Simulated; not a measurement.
Problem. Coulomb parameter of the 5d shell of the platinum ion Pt+ in the model configuration [Xe] 4f14 5d8 6s1, as a second difference U = [E(n + 0.25) + E(n - 0.25) - 2 E(n)] / (0.25)^2 with all orbitals relaxed. "Bare": the charge of the atom changes with n. "Screened": the 6s shell takes up the change at fixed total charge, which measures U(5d,5d) + U(6s,6s) - 2 U(5d,6s). All-electron calculation, scalar-relativistic Kohn-Sham, PBE, spin-unpolarised, spherical densities, finite nucleus; Fermi nuclear charge, rms radius 5.427 fm. Program: a radial shooting solver on a logarithmic mesh with Libxc functionals. Estimate both.

Solution. U(bare) = 11.221 eV, U(screened by 6s) = 1.166 eV, against the Slater integral F0(5d,5d) = 15.490 eV with frozen orbitals.

Timing: 5 timed runs behind this took 0.22 to 0.24 s of wall time each (median 0.23 s), on one thread (processor not recorded).
